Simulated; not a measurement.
Input:

Input:
```yaml
crystal:
  periodic: [false, false, false]
  atoms:
    - {symbol: Rb, position_ang: [-0.61679991, -0.45906673, -0.77718022]}
    - {symbol: F, position_ang: [0.56758450, 0.50230375, 0.80844652]}
basis:
  gaussian:
    orbitals: def2-TZVP
hamiltonian:
  xc: b3lyp
  dispersion: d3bj
relax: {f_tol: 0.002, max_steps: 150}
```

Problem. Predict the final energy.

Solution. -124.04238 Eh (B3LYP-D3(BJ)/def2-TZVP). The basis has 64 functions.
